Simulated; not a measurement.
Reactions of C$_{3}$H$_{7}$Ga (`CC=[CH][GaH2]`).

Gas-phase electronic energies from the program, PBE0-D4/def2-TZVP geometries. CCSD(T)/CBS is the MP2 limit (def2-TZVPP, def2-QZVPP) plus CCSD(T) − MP2 in def2-TZVPP, frozen cores. This one scheme is used for every species. Double bonds are as drawn, so ΔE can hold a change between cis and trans. For Ga outer-core shells are correlated without core-valence functions, which leaves a few kJ/mol of doubt a bond. Scalar relativity is left out up to krypton. One conformer a species, not always the lowest. Close contacts that the SMILES don't draw, and that count in the energies: H···Ga 2.02 Å in `[SiH3]O/C=[CH]\[GaH2]`.

```json
{"reaction": "`C/C=[CH]\\[GaH2]` + `[OH][AlH2]` → `[AlH2][O][GaH2]` + `C=CC`", "HF/CBS(def2) (kJ/mol)": "-106", "MP2/CBS(def2) (kJ/mol)": "-81"}
{"reaction": "`C/C=[CH]\\[GaH2]` + `O[SiH3]` → `[SiH3]O/C=[CH]\\[GaH2]` + CH₄", "HF/CBS(def2) (kJ/mol)": "32", "MP2/CBS(def2) (kJ/mol)": "14"}
{"reaction": "`C/C=[CH]\\[GaH2]` + NH₃ → `C/C=C/N` + `[GaH3]`", "HF/CBS(def2) (kJ/mol)": "38", "MP2/CBS(def2) (kJ/mol)": "63"}
{"reaction": "`C/C=[CH]\\[GaH2]` + `NC(N)O` → `CNC(N)O` + `C=[CH][GaH2]`", "HF/CBS(def2) (kJ/mol)": "28", "MP2/CBS(def2) (kJ/mol)": "39"}
```

**Question.** Give the CCSD(T)/CBS values in the same order. (An estimate is asked.)

**Answer.** The program gave: -82, 10, 59, 35 kJ/mol.

Largest T1 diagnostic: 0.015, for `[AlH2][O][GaH2]`.

Wall times of runs on species here (4 to 13 atoms): PBE0-D4/def2-TZVPP single point (13 runs), 0.25 to 6 s each; PBE0-D4/def2-TZVP vibrational analysis (12 runs), 1.7 s to 5 min each. They ran on 2 to 4 threads of various AMD EPYC, Arm Neoverse and Intel Xeon processors (where recorded). Some hosts were shared, and the program was a development build.
